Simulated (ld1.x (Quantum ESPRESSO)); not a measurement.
## In (Z = 49): PAW pseudisation with PBE, scalar-relativistic reference atom.

ld1.x (Quantum ESPRESSO) 7.5 input, shortened:

```
&input
   title='In', zed=49., rel=1, dft='PBE', iswitch=3,
   config='[Kr] 4d10 5s2 5p1'
 /
 &inputp
   pseudotype=3, lpaw=.true., tm=.true., lloc=-1, rcloc=2.00,
   nlcc=.true., new_core_ps=.true.,
   which_augfun='PSQ', rmatch_augfun_nc=.true.
 /
6
5S  1  0   2.00   0.00  2.15  2.35  0.0
5S  1  0   0.00  -0.25  2.15  2.35  0.0
5P  2  1   1.00   0.00  1.80  1.95  0.0
5P  2  1   0.00   1.00  1.80  1.95  0.0
4D  3  2  10.00   0.00  1.65  1.90  0.0
4D  3  2   0.00   0.55  1.65  1.90  0.0
 &test
   configts(1)='4d10 5s2 5p1'
 /
```

All-electron outer shells of the reference configuration (PBE, scalar-relativistic, ld1.x):

```
shell  level (eV)  outermost node (bohr)  outermost maximum (bohr)
   4s     -119.66                   0.41                      0.77
   4p      -78.13                   0.42                      0.82
   4d      -18.62                   0.40                      0.94
   5s       -8.21                   1.02                      2.16
   5p       -2.52                   1.14                      2.85
```

Does the generator finish with these settings?

No. ld1.x (Quantum ESPRESSO) 7.5 stopped with "run_pseudo: Errors in PS-KS equation": the pseudo-atom solver did not find the valence states with the expected number of nodes, which is the usual sign of a ghost state. Before that it printed "Warning: n=2, l=1 expected 0 nodes, found 1".

Cost: the run behind this lasted 0.58 s of wall time on one thread (processor not recorded).
